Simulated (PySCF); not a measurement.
C₄H₁₃FN₂Si₂.
SMILES with atom numbers: `[NH2:1][SiH2:2][SiH2:3][N:4]1[CH2:5][CH2:6][C@@H:7]([F:8])[CH2:9]1`

Cartesian coordinates in Å at the GFN2-xTB level; atoms count from 1:
```
atom  x, y, z in Å
N1     3.5243   -0.4848    0.7080
Si2    2.7478   -0.0842   -0.7766
Si3    0.9068    1.1899   -0.2781
N4    -0.2900    0.2078    0.4943
C5    -0.7050   -1.0708   -0.0386
C6    -1.9990   -0.7616   -0.8042
C7    -2.6197    0.3785    0.0113
F8    -3.7292   -0.0627    0.7054
C9    -1.5095    0.7956    0.9961
H10    4.4093   -0.9658    0.6946
H11    2.9700   -0.8093    1.4836
H12    3.7701    0.6656   -1.5124
H13    2.4618   -1.2662   -1.6250
H14    0.3999    1.8801   -1.4884
H15    1.0973    2.2606    0.7083
H16   -0.9225   -1.7534    0.7935
H17    0.0656   -1.5129   -0.6665
H18   -1.7665   -0.4182   -1.8115
H19   -2.6764   -1.6113   -0.8611
H20   -2.9729    1.2059   -0.6112
H21   -1.7555    0.3636    1.9750
H22   -1.4170    1.8732    1.1009
```

NICS is the negative of the GIAO shielding at a point without a nucleus: at the ring centre (0) and 1 Å above and below it (1); zz is the component along the ring normal. Level: GIAO PBE0/pcSseg-1 (PySCF, non-relativistic, gas phase) on the GFN2-xTB geometry, one conformer.

Ring bond lengths (Å), with Mayer bond orders in brackets: N4–C5 1.446 (0.95), C5–C6 1.535 (1.02), C6–C7 1.533 (1.02), C7–C9 1.542 (0.99), C9–N4 1.444 (0.96).

Task: Give the NICS values of each ring in ppm.

Result: 
```tsv
ring	type	NICS(0)	NICS(1), two faces	NICS(1)zz, two faces	rms pucker (Å)	centre to ring atoms, mean (Å)
N4–C5–C6–C7–C9	5-membered ring with N; formal bonds all single	-5.2	-2.7 / -5.0	-3.5 / -6.6	0.18	1.25
```

Task: What can be read from them?

Result: 
- N4–C5–C6–C7–C9: mean NICS(1)zz -5.0 ppm, shielded. C5, C6, C7, C9 have four or more neighbours, so the value isn't read as a sign of a π ring current. The two faces differ by 3.1 ppm, so no symmetry operation interchanges them.

Task: How shielded are the nuclei of the rings and their hydrogens (means over atoms taken as equivalent)?

Result: 
| atoms | environment | σ isotropic (ppm) | principal values of the symmetric part, first atom (ppm) |
| --- | --- | --- | --- |
| N4 | silicon-bound nitrogen | 234.2 | 162.6, 255.8, 284.3 |
| C5 | sp3 carbon bound to nitrogen | 135.7 | 104.7, 132.3, 170.0 |
| C6 | ring CH2 carbon | 147.7 | 119.0, 156.6, 167.6 |
| C7 | sp3 C–F carbon | 90.6 | 48.6, 83.9, 139.4 |
| C9 | sp3 carbon bound to nitrogen | 123.9 | 90.3, 124.1, 157.3 |
| H16 | methylene hydrogen | 28.57 | 23.3, 27.3, 35.2 |
| H17 | methylene hydrogen | 28.48 | 23.1, 28.5, 33.8 |
| H18 | methylene hydrogen | 29.80 | 25.4, 28.6, 35.4 |
| H19 | methylene hydrogen | 29.77 | 25.5, 27.5, 36.3 |
| H20 | methine hydrogen | 26.33 | 23.0, 26.8, 29.3 |
| H21 | methylene hydrogen | 28.42 | 23.3, 27.5, 34.5 |
| H22 | methylene hydrogen | 28.07 | 23.6, 27.9, 32.7 |

The run took 73 s wall (with the writing of density and orbital grids) on one thread, Arm Neoverse V1 (aarch64), shared host with 32 logical CPUs at a one-minute load of 20, and the process peaked at 1.0 GiB of memory. This is the whole shielding run at PBE0/pcSseg-1, SCF included.
